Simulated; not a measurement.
Species: C₄H₈O, net charge 0, singlet state. 
Geometry from a B3LYP-D3(BJ)/def2-TZVP optimisation:
```xyz
13

C     -0.9868    -1.0345    -0.5714
C      0.2349    -0.1271    -0.5322
C      1.5114    -0.8618    -0.0973
C      0.0326     1.0792     0.3547
O     -0.9610     1.3209     0.9886
H     -1.1896    -1.4491     0.4171
H     -1.8755    -0.4871    -0.8844
H     -0.8250    -1.8619    -1.2638
H      0.4211     0.2867    -1.5337
H      1.7453    -1.6630    -0.7989
H      2.3703    -0.1888    -0.0571
H      1.3812    -1.3061     0.8917
H      0.9065     1.7668     0.3973
```

Quantity: atomisation energy (electronic, to ground-state atoms), in kcal/mol. Correlated levels leave the core frozen unless marked. UHF or UKS for open shells. Spin-orbit coupling is left out. No relativistic terms. The coupled-cluster limit lacks core correlation, which all-electron functionals hold. CBS(X,Y): correlation extrapolated as X^-3; Hartree-Fock from the larger set. [CCSD(T)-MP2]/basis is that difference in the basis named.

```csv
level,program,atomisation energy (kcal/mol)
HF/6-31G,unnamed code,880.7
HF/cc-pVDZ,unnamed code,924.1
PBE-D4/def2-TZVPD,unnamed code + dftd4,1295.6
PBE0/STO-3G,unnamed code,1473.9
```

Q: What does RI-MP2/CBS(cc-pVTZ,cc-pVQZ)+[CCSD(T)-MP2]/cc-pVTZ give?

A: 1266.8 kcal/mol
